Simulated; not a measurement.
Reaction (formal exchange of groups at a B–C bond): `C#CBF` + CH₃OH → `OCBF` + acetylene

Computed with an electronic-structure code on PBE0-D4/def2-TZVP structures; ΔE is electronic, products minus reactants. CCSD(T)/CBS adds triple-zeta CCSD(T) − MP2 to the extrapolated MP2 energy (def2 sets, frozen cores). This one scheme is used for every species. DFT in def2-TZVPP. B3LYP here is the variant with VWN-RPA as its local correlation; programs differ in this. Each species was taken in one conformer, which may not be the lowest.

| level | ΔE (kJ/mol) | difference from CCSD(T)/CBS |
| --- | --- | --- |
| PBE-D4 | 45.2 | 1.8 |
| r2SCAN-D4 | 46.1 | 2.7 |
| PBE0-D4 | 44.3 | 0.9 |
| B3LYP-D4 | 47.5 | 4.1 |
| ωB97X-V | 40.7 | -2.7 |
| ωB97M-V | 40.4 | -3.0 |
| B2PLYP | 48.5 | 5.1 |
| PBE | 46.1 | 2.7 |
| r2SCAN | 46.3 | 2.9 |
| PBE0 | 45.0 | 1.6 |
| B3LYP | 48.9 | 5.5 |
| HF/def2-TZVPP | 51.0 | 7.6 |
| MP2/def2-TZVPP | 48.0 | 4.6 |
| SCS-MP2/def2-TZVPP | 49.3 | 5.9 |
| CCSD/def2-TZVPP | 44.6 | 1.2 |
| CCSD(T)/def2-TZVPP | 45.2 | 1.8 |
| HF/def2-QZVPP | 51.0 | 7.6 |
| MP2/def2-QZVPP | 47.0 | 3.6 |
| SCS-MP2/def2-QZVPP | 48.4 | 5.0 |
| HF/CBS(def2) | 51.0 | 7.6 |
| MP2/CBS(def2) | 46.2 | 2.8 |
| CCSD/CBS(def2) | 42.9 | -0.5 |
| CCSD(T)/CBS | 43.4 | 0 |

Largest T1 diagnostic among the species: 0.015.

CCSD(T)/CBS has its own doubt, a few kJ/mol and more with outer-core shells, so smaller differences from it don't rank the levels.

Wall-clock times of runs on species here (4 to 8 atoms): PBE0-D4/def2-TZVPP single point (4 runs), 0.4 to 1.5 s each; wB97X-V/def2-TZVPP single point (4 runs), 0.85 to 4 s each; wB97M-V/def2-TZVPP single point (4 runs), 1.1 to 5.5 s each; PBE0-D4/def2-TZVP vibrational analysis (3 runs), 6 to 37 s each. They ran on 2 threads of AMD EPYC 7R13 (where recorded). Some hosts were shared, so the times are rough. The program was a development build.
